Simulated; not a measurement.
Reaction (substitution at a C–N bond): `CC(C)NB(F)Cl` + `[NH2][InH][Cl]` → `CC(C)[NH][InH][Cl]` + `NB(F)Cl`

Computed with an electronic-structure code on PBE0-D4/def2-TZVP structures; ΔE is electronic, products minus reactants. CCSD(T)/CBS is the MP2 limit (def2-TZVPP, def2-QZVPP) plus CCSD(T) − MP2 in def2-TZVPP, frozen cores. DFT in def2-TZVPP. Elements past krypton have def2 core potentials. For In outer-core shells are correlated without core-valence functions, which leaves a few kJ/mol of doubt a bond. One conformer a species, not always the lowest.

`CC(C)NB(F)Cl`:

Z-matrix (Å, degrees):
```
C
C 1 1.520
H 1 1.092 2 110.8
H 1 1.095 2 110.7 3 119.4
H 1 1.091 2 110.8 3 -120.5
C 2 1.520 1 111.8 3 -58.0
N 2 1.452 1 110.6 3 178.2
H 2 1.093 1 108.7 3 61.9
H 6 1.092 2 110.8 1 58.0
H 6 1.095 2 110.7 1 -61.5
H 6 1.091 2 110.8 1 178.5
B 7 1.386 2 129.0 1 -119.2
H 7 1.010 2 114.4 1 61.2
F 12 1.332 7 119.9 2 -179.9
Cl 12 1.768 7 122.6 2 0.1
```

`[NH2][InH][Cl]`:

Z-matrix (Å, degrees):
```
N
In 1 1.995
H 1 1.008 2 118.5
H 1 1.007 2 121.6 3 -144.3
Cl 2 2.339 1 109.2 3 -17.1
H 2 1.693 1 131.5 3 168.1
```

`CC(C)[NH][InH][Cl]`:

Cartesian coordinates in Å:
```
C 1.438 0.072 0.367
C 0.055 0.690 0.385
C -0.122 1.661 -0.774
N -0.962 -0.340 0.374
In -0.810 -2.307 0.102
Cl -3.006 -3.124 0.003
H 1.583 -0.602 1.216
H 2.210 0.842 0.417
H 1.597 -0.494 -0.558
H -0.035 1.266 1.320
H -1.123 2.101 -0.765
H 0.008 1.141 -1.728
H 0.603 2.478 -0.721
H -1.903 0.027 0.365
H 0.466 -3.410 -0.005
```

`NB(F)Cl`:

Cartesian coordinates in Å:
```
N -0.199 -0.076 0.752
B 0.175 0.161 -0.563
F 0.565 1.371 -0.947
Cl 0.146 -1.128 -1.768
H -0.499 -0.977 1.077
H -0.187 0.649 1.449
```

```json
{"species": "`CC(C)NB(F)Cl`", "B2PLYP energy (Eh)": "-758.71152"}
{"species": "`[NH2][InH][Cl]`", "B2PLYP energy (Eh)": "-706.59499"}
{"species": "`CC(C)[NH][InH][Cl]`", "B2PLYP energy (Eh)": "-824.45404"}
{"species": "`NB(F)Cl`", "B2PLYP energy (Eh)": "-640.85030"}
```

Q: Work out ΔE.

A: ΔE = (-824.45404) + (-640.85030) − (-758.71152) − (-706.59499) = 0.00217 Eh = +5.7 kJ/mol. CCSD(T)/CBS gives +2.3 kJ/mol.

Largest T1 diagnostic among the species: 0.014.

In def2-TZVPP, CCSD(T) changes the Hartree–Fock value by −7.2 kJ/mol (the triples alone add −1.3 kJ/mol) and MP2 changes it by −8.4 kJ/mol.

Wall times of runs on species here (6 to 15 atoms): PBE0-D4/def2-TZVPP single point (4 runs), 2.3 to 12 s each on 2 threads, plus one NVIDIA H100 GPU for 2 of the runs; MP2/def2-QZVPP single point (4 runs), 4.4 to 21 s each on 2 threads, plus one NVIDIA H100 GPU for 2 of the runs; PBE0-D4/def2-TZVP relaxation (4 runs), 20 to 61 s each on 2 threads, plus one NVIDIA H100 GPU for 2 of the runs; CCSD(T)/def2-TZVPP single point (4 runs), 10 to 56 s each on 2 threads, plus one NVIDIA H100 GPU for 2 of the runs; PBE0-D4/def2-TZVP vibrational analysis (2 runs), 89 s to 2.1 min each on 2 threads. The processor was AMD EPYC 7R13 (where recorded). Some hosts and some GPUs were shared, so the times are rough. The program was a development build.
